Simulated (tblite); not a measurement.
Question: What does the GFN2-xTB structure of `C=C[C@@H]1CCOC(=O)C1` look like in three dimensions?

Answer: 
Z-matrix in Å and degrees, rows numbered from 1:
```
C 
C   1  1.3191
C   2  1.4989  1  124.12
C   3  1.5306  2  111.72  1  -122.98
C   4  1.5200  3  108.05  2   176.09
O   5  1.4215  4  113.90  3    54.36
C   6  1.3371  5  123.17  4   -26.85
O   7  1.2018  6  118.70  5  -174.42
C   7  1.5183  6  119.77  5     8.25
H   1  1.0778  2  121.67  3    -0.08
H   1  1.0762  2  122.13  3  -179.87
H   2  1.0823  1  120.54  3   179.83
H   3  1.0956  2  108.94  1    -2.63
H   4  1.0903  3  110.99  2    56.33
H   4  1.0922  3  109.81  2   -63.71
H   5  1.0937  4  111.58  3   173.16
H   5  1.0979  4  109.97  3   -66.59
H   9  1.0912  3  111.46  2   -69.60
H   9  1.0950  3  109.71  2    48.57
```

Of the pairs four or more bonds apart, H10···H13 is among the closest relative to their van der Waals radii: 2.39 Å, 100 % of the sum of Bondi's values. The 6-membered ring C3–C4–C5–O6–C7–C9 has internal angles of 107.1° to 123.2°; it is puckered, 0.21 Å rms from its mean plane, widest ring torsion 62°. The C–O distances run from 1.202 Å (C7=O8, drawn double) to 1.422 Å (C5–O6, drawn single), a spread of 0.220 Å. The 6 C–C bonds span 1.319 Å (C1=C2, drawn double) to 1.531 Å (C3–C4, drawn single), a spread of 0.212 Å.

Structure optimised with GFN2-xTB, isolated species.

Point group: C1 (no symmetry element, even within 0.4 Å). Its GFN2-xTB frequencies are all real (lowest 56 cm⁻¹). The numbers are those of one conformer (C1–C2–C3–C4 -123°, C2–C3–C4–C5 176°, C3–C4–C5–O6 54°, C4–C5–O6–C7 -27°, C5–O6–C7–O8 -174°).

These are computed values.

Wall time of the runs with 19 atoms in the input: GFN2-xTB geometry optimisation, 0.28 s; GFN2-xTB harmonic vibrations run, 0.52 s. They ran on one thread of Arm Neoverse V2. This isn't a like-for-like benchmark. The hosts were shared with other jobs.
